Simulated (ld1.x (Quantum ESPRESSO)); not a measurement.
## Building the TM potential for francium (Fr) (PBE, scalar-relativistic).

ld1.x (Quantum ESPRESSO) 7.5 input, shortened:

```
&input
   title='Fr', zed=87., rel=1, dft='PBE', iswitch=3,
   config='[Rn] 6d0 7s0 7p1'
 /
 &inputp
   pseudotype=2, tm=.true., lloc=-1, rcloc=2.05,
   nlcc=.true., new_core_ps=.true., rcore=1.70
 /
3
6S  1  0   2.00   0.00  1.70  1.70  0.0
6P  2  1   6.00   0.00  2.75  2.75  0.0
6D  3  2   0.00   0.00  4.20  4.20  0.0
 &test
   configts(1)='6s2 6p6 6d0 7s0 7p1'
 /
```

Occupied shells without a wave of their own: 7p. They enter only through the test configuration that unscreens the potential, and ld1.x also counts them in the model core charge.

(1) Estimate the cutoffs (Ry, on a coarse ladder) from which the occupation-weighted sum of valence levels, in a spherical-Bessel basis at the reference potential, stays within 10 and 1 mRy of its value at 400 Ry.

(2) What does a ghost test show?

(3) Which valence shell sets the plane-wave cutoff?

(4) Tests: 6s2 6p6 6d0 7s1 7p0; 6s2 6p6 6d0 7s0 7p0; 6s2 6p6 6d0 7s0.5 7p0; 6s2 6p6 6d1 7s0 7p0; 6s2 6p6 6d0.5 7s0.5 7p0; 6s1 6p6 6d0 7s1 7p0; 6s2 6p5 6d0 7s1 7p0. Which has the largest error in its energy relative to the reference configuration, and how large is it?

Results:

(1) 35 Ry and 70 Ry.

(2) No extra level below or beside the all-electron valence levels (s, p, d, f tested).

(3) 6s: its level needs 45 Ry to come within 1 mRy, against 15 Ry for 6p.

(4) 6s1 6p6 6d0 7s1 7p0, with +672 meV (all-electron minus pseudo) on +31.70 eV.

ld1.x takes every shell without a wave as core, so the model core holds the 7p electrons as well and exchange and correlation see them twice. This cancels in the reference configuration, but the file is broken for other ones, and its errors say nothing about a proper core correction.

Run time: the run behind this took 2.1 s on one thread (processor not recorded).
